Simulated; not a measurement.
Reactions of CH4ClFOSn, SMILES `[CH3][Sn]([OH])([F])[Cl]`.

Isolated molecules relaxed with PBE0-D4/def2-TZVP; ΔE leaves out vibrations. CCSD(T)/CBS adds triple-zeta CCSD(T) − MP2 to the extrapolated MP2 energy (def2 sets, frozen cores). This one scheme is used for every species, atoms too. Double bonds are as drawn, so ΔE can hold a change between cis and trans. DFT in def2-TZVPP. No spin–orbit coupling; open shells (•) take unrestricted orbitals. Spin–orbit coupling would lower the free atoms: a little for C, Cl, F, O; strongly for Sn. Elements past krypton have def2 core potentials. For Br, In, Sn outer-core shells are correlated without core-valence functions, so the limit isn't a true one: a few kJ/mol of doubt a bond, and 10 to 20 or more in all where bonds break to atoms. Scalar relativity is left out up to krypton. Each species was taken in one conformer, which may not be the lowest.

```csv
reaction,PBE0-D4 (kcal/mol),HF/CBS(def2) (kcal/mol),PBE-D4 (kcal/mol),B2PLYP (kcal/mol),CCSD(T)/CBS(def2) (kcal/mol)
`[CH3][Sn]([OH])([F])[Cl]` + `C/C(O)=N\[SiH3]` → `[CH3][Sn]([OH])([OH])[F]` + `C/C(Cl)=N\[SiH3]`,26.4,30.4,24.0,24.3,23.8
`[CH3][Sn]([OH])([F])[Cl]` + H₂ → `[CH3][SnH]([OH])[F]` + HCl,19.1,17.8,19.8,19.1,19.9
`[CH3][Sn]([OH])([F])[Cl]` → `O[CH2][SnH]([F])[Cl]`,33.9,34.8,34.0,36.3,37.4
`[CH3][Sn]([OH])([F])[Cl]` + `C[CH2][In]([Cl])[Cl]` → `[CH3][Sn]([OH])([Cl])[Cl]` + `C[CH2][In]([F])[Cl]`,5.7,7.3,5.0,5.8,5.7
`[CH3][Sn]([OH])([F])[Cl]` → `[CH3][Sn][Cl]` + `OF`,124.5,133.2,118.2,125.1,131.4
`[CH3][Sn]([OH])([F])[Cl]` + HBr → `[OH][Sn]([F])([Cl])[Br]` + CH₄,-21.9,-25.0,-21.5,-21.8,-21.5
`[CH3][Sn]([OH])([F])[Cl]` + H₂O → `[CH3][Sn]([OH])([OH])[F]` + HCl,16.8,17.2,15.6,14.9,15.7
`[CH3][Sn]([OH])([F])[Cl]` → C• + Cl• + F• + 4 H• + O• + Sn•,739.1,526.6,758.3,733.7,753.5
`[CH3][Sn]([OH])([F])[Cl]` + CH₃OH → `C[O][Sn]([OH])([F])[Cl]` + CH₄,-2.2,-4.9,-3.2,-4.3,-3.9
`[CH3][Sn]([OH])([F])[Cl]` → `CCl` + `[OH][Sn][F]`,28.4,28.0,23.6,23.8,29.7
```

Largest T1 diagnostic: 0.018, for `[OH][Sn][F]`.

Wall-clock times of runs on species here (2 to 12 atoms): PBE-D4/def2-TZVPP single point (21 runs), 0.1 to 8 s each on 2 to 4 threads, plus one NVIDIA H100 GPU for one of the runs; PBE0-D4/def2-TZVP vibrational analysis (18 runs), 0.15 s to 3.2 min each on 2 to 4 threads, plus one NVIDIA H100 GPU for one of the runs. They ran on various AMD EPYC and Arm Neoverse processors (where recorded). Some hosts and some GPUs were shared, and the program was a development build.
